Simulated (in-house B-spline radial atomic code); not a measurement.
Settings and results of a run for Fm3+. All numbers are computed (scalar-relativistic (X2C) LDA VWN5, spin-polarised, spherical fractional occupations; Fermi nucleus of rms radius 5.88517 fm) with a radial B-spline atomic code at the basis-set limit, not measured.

Command:
```bash
python run_scf.py task.json out
```
Settings (nuclear radius in fm, mass in u):
```
Z                100
configuration    [Rn] 5f11
hamiltonian      x2c
method           lda,vwn
spin_polarised   True
nucleus          fermi
rms_radius       5.88517
atomic_mass      257.09511
speed_of_light   137.035999084
```

Output (hartree, bohr):
```
 radial grid: 77 intervals, B-splines of order 8, outer radius 51.8919 bohr

 iter        energy (Eh)    residual
    1      -34701.938037    2.07e+00
    2      -34709.800155    7.43e-01
    3      -34721.924203    1.51e-01
    4      -34722.409007    4.45e-02
    5      -34722.456448    2.72e-02
    6      -34722.467074    3.91e-03
    7      -34722.467017    3.19e-03
    8      -34722.467400    3.84e-04
    9      -34722.467405    9.22e-06
   10      -34722.467405    1.90e-07

 total energy                    -34722.46740
 kinetic                           44734.1925
 electron-nucleus                 -91659.5451
 Hartree                           12753.3351
 exchange-correlation               -550.4498

 orbital      occ     eigenvalue          <r>       <r^2>       <1/r>       r_max
 1s up      1.000     -5208.8512    0.0110172 0.000178709     170.741    0.005806
 1s down    1.000     -5208.8512    0.0110172 0.000178709     170.741    0.005806
 2s up      1.000     -1006.8437      0.04923  0.00295046     41.4814     0.04204
 2s down    1.000     -1006.8426    0.0492299  0.00295045     41.4815     0.04204
 2p up      3.000      -819.1349    0.0471248  0.00274568     27.8071     0.03606
 2p down    3.000      -819.1339    0.0471246  0.00274566     27.8071     0.03606
 3s up      1.000      -261.6729     0.129455   0.0193578      14.375      0.1206
 3s down    1.000      -261.6568     0.129452    0.019357     14.3755      0.1206
 3p up      3.000      -210.3232     0.134943   0.0212641     10.8242      0.1246
 3p down    3.000      -210.3065      0.13494   0.0212632     10.8245      0.1246
 3d up      5.000      -167.4941     0.124552   0.0181323     9.61555      0.1027
 3d down    5.000      -167.4803     0.124548   0.0181311     9.61588      0.1027
 4s up      1.000       -70.5519     0.279442   0.0883555     6.01306      0.2677
 4s down    1.000       -70.5402     0.279447   0.0883566     6.01263      0.2677
 4p up      3.000       -53.7178     0.303073    0.104487     4.79193      0.2885
 4p down    3.000       -53.7068     0.303063    0.104476     4.79188      0.2885
 4d up      5.000       -37.6243     0.315142    0.114265     4.22456      0.2926
 4d down    5.000       -37.6123     0.315107    0.114232     4.22475      0.2926
 5s up      1.000       -17.0890     0.567445    0.360339     2.68257      0.5443
 5s down    1.000       -17.0404     0.566973    0.359759     2.68595       0.544
 5p up      3.000       -11.6310     0.640017    0.460171     2.17974      0.6061
 5p down    3.000       -11.5723     0.639442    0.459396     2.18253      0.6057
 4f up      7.000       -21.9060     0.305088    0.108099     3.86587      0.2496
 4f down    7.000       -21.8893     0.305035    0.108046     3.86614      0.2497
 5d up      5.000        -6.1564     0.743119    0.627306     1.80181      0.6794
 5d down    5.000        -6.0902     0.742662    0.626741     1.80374      0.6787
 6s up      1.000        -3.2974      1.23941     1.71563     1.10762       1.137
 6s down    1.000        -3.2426      1.24429     1.72973     1.10215       1.139
 6p up      3.000        -1.9940      1.53684     2.65114    0.846496       1.368
 6p down    3.000        -1.9547      1.54802     2.69091    0.839203       1.374
 5f up      7.000        -1.3115      1.05864     1.35309     1.25283      0.8219
 5f down    4.000        -1.2492      1.06934       1.387      1.2447      0.8218

 Slater integrals (Eh)
   F0(6p up,6p up)               0.585563
   F2(6p up,6p up)               0.320479
   F0(6p up,6p down)             0.583480
   F2(6p up,6p down)             0.319303
   F0(6p up,5f up)               0.667286
   F2(6p up,5f up)               0.289354
   G2(6p up,5f up)               0.182826
   G4(6p up,5f up)               0.135966
   F0(6p up,5f down)             0.665412
   F2(6p up,5f down)             0.289257
   F0(6p down,6p down)           0.581422
   F2(6p down,6p down)           0.318163
   F0(6p down,5f up)             0.663852
   F2(6p down,5f up)             0.286837
   F0(6p down,5f down)           0.662005
   F2(6p down,5f down)           0.286770
   G2(6p down,5f down)           0.182849
   G4(6p down,5f down)           0.135473
   F0(5f up,5f up)               0.860254
   F2(5f up,5f up)               0.426410
   F4(5f up,5f up)               0.278495
   F6(5f up,5f up)               0.204552
   F0(5f up,5f down)             0.856456
   F2(5f up,5f down)             0.423689
   (list cut)
```


One-electron X2C: radii and densities carry no picture-change correction, so inner-shell <1/r> comes out high (for 1s by about 2 % at Z = 33, 5 % at 54, 10 % at 75, 30 % at 118) and <r> low.

A run of the calculation behind this took 0.18 s of wall time on one thread (processor not recorded).
